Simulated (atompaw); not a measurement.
Ra PAW (atompaw): all-electron and pseudo phase curves

* Element: Ra (Z = 88)
* Generator: atompaw 4.2.0.5
* Type: PAW
* Functional: LDA (PW92)
* Relativity: scalar-relativistic
* Frozen core: [Rn]
* Valence charge: 2
* Reference configuration: 6d0 7s2 7p0
* Partial waves: 7s (bound): rc 3.00 bohr; 7s channel at 2.35 Ry: rc 3.00 bohr; 7p (bound, empty): rc 3.00 bohr; 7p channel at 0.5 Ry: rc 3.00 bohr; 6d (bound, empty): rc 3.00 bohr; 6d channel at 2.2 Ry: rc 3.00 bohr
* Local potential: bessel scheme, radius 2.00 bohr
* Core correction: smooth core density matched at 2.75 bohr
* Augmentation charge: besselshape compensation charge, radius 2.90 bohr; PAW radius 3.00 bohr; waves and projectors: custom polynom vanderbiltortho

The phase is arctan(r·u′/u) with u = r·R(r), unwrapped; energies in Ry, scanned from -2 to 5 Ry. A pole is an energy at which the radial function vanishes at the test radius. The pseudo phase is shifted by a multiple of π to meet the all-electron one at the reference energy, and phase errors are pseudo minus all-electron; the curves can meet again beyond the range given. Levels narrower than the energy grid can be missing from the lists of poles.

```csv
channel,radius (bohr),reference energy (Ry),"poles, all-electron","poles, pseudo",unbroken range about the reference energy with phases within 0.05 rad,phase error 1 Ry above the reference energy (rad)
s,3.02,-0.25,3.38,3.36,below 4.9,-0.006
p,3.02,-0.08,-0.77,"-0.77, 4.87",the whole range,-0.000
d,3.02,-0.11,1.43,1.43,below 4.0,-0.000
```

Note: ghost states, extra bound levels that the all-electron valence spectrum of the same l lacks: s at -39.3 eV, p at -16.7 eV. A true bound ghost makes a file unfit for plane-wave use.

Phases in the s channel:

| E (Ry) | all-electron | pseudo |
| --- | --- | --- |
| -2.00 | 1.413 | 1.393 |
| -1.52 | 1.343 | 1.337 |
| -1.04 | 1.272 | 1.270 |
| -0.56 | 1.165 | 1.165 |
| -0.08 | 0.943 | 0.942 |
| 0.40 | 0.289 | 0.285 |
| 0.88 | -0.796 | -0.801 |
| 1.36 | -1.224 | -1.225 |
| 1.84 | -1.386 | -1.386 |
| 2.32 | -1.470 | -1.470 |
| 2.80 | -1.524 | -1.524 |
| 3.28 | -1.563 | -1.565 |
| 3.76 | -1.596 | -1.600 |
| 4.24 | -1.627 | -1.638 |
| 4.72 | -1.660 | -1.689 |

The atompaw run behind this needed 9.5 s (wall time) on one thread (processor not recorded).
